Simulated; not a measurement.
Reactions of BBrH₃N (`NBBr`).

Calculated with an electronic-structure code (gas phase, PBE0-D4/def2-TZVP geometries, no zero-point term in ΔE). CCSD(T)/CBS is the MP2 limit (def2-TZVPP, def2-QZVPP) plus CCSD(T) − MP2 in def2-TZVPP, frozen cores. This one scheme is used for every species. For Br outer-core shells are correlated without core-valence functions, which leaves a few kJ/mol of doubt a bond. Scalar relativity is left out up to krypton. One conformer a species, not always the lowest.

```
                              reaction  HF/CBS(def2) (kcal/mol)
        `NBBr` + `CCN` → `CCNBN` + HBr                     -3.1
`NBBr` + `O[SiH3]` → `NB[SiH2]O` + HBr                     28.9
            `NBBr` + H₂O → `NBO` + HBr                    -10.6
           `NBBr` + H–F → `FBBr` + NH₃                     -3.8
`NBBr` + `O[SiH3]` → `NBO[SiH3]` + HBr                    -11.8
       `NBBr` + `C=O` → `O=CBBr` + NH₃                     37.2
          `NBBr` + `CF` → `NBCF` + HBr                     19.7
```

(1) Give the CCSD(T)/CBS values in the same order. (Estimate.)

Largest T1 diagnostic: 0.015, for `C=O`.

Answers

(1) The calculation gave: -2.7, 25.8, -6.7, 0.0, -8.5, 34.7, 18.5 kcal/mol.

Wall-clock times of runs on species here (2 to 14 atoms): PBE0-D4/def2-TZVPP single point (16 runs), 0.15 to 8.5 s each on 2 to 4 threads; PBE0-D4/def2-TZVP vibrational analysis (15 runs), 0.8 s to 4.5 min each on 2 threads. They ran on various AMD EPYC and Arm Neoverse processors (where recorded). Some hosts were shared with other jobs. The program was a development build.
